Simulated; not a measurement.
Trial structure: C2H5FSi2 (intended: SMILES FC1=C([SiH3])[SiH2]1), unrefined distance-geometry conformer 4.

```xyz
10

F     -0.9534     2.2121     1.4716
C     -0.8501     1.0418     0.7617
C     -0.0242     0.1945     0.1146
Si     1.7046    -0.2189    -0.4363
Si    -1.7721    -0.3886     0.0802
H      2.6261     0.7963     0.0340
H      2.0351    -1.5251     0.1405
H      1.7352    -0.2676    -1.8935
H     -2.4791    -0.2750    -1.1974
H     -2.0221    -1.5694     0.9247
```
Charge 0, spin multiplicity 1.

The numbers are results of B3LYP (VWN5)/def2-TZVP, restricted, not measurements.

After 9 energy evaluations the energy has fallen by 30.35 kJ/mol and the intended bonds are there. The end point (Cs): minimum.

Final geometry:
```xyz
10

F     -0.6512     2.0862     1.3566
C     -0.8474     0.9372     0.7087
C     -0.0426     0.1002     0.0673
Si     1.7294    -0.1590    -0.4041
Si    -1.8278    -0.4218     0.0766
H      2.5935     0.9289     0.1093
H      2.1898    -1.4546     0.1483
H      1.8319    -0.2123    -1.8814
H     -2.6737    -0.2858    -1.1278
H     -2.3019    -1.5187     0.9465
```

Bonds are judged by distance (1.2 times the sum of covalent radii, 1.32 for bridging hydrogen, 1.5 where pieces are held stiffly; atoms across a flat four-ring of two O, N, S or halogen bridges, and doubly bridged s-block atoms, are not joined).
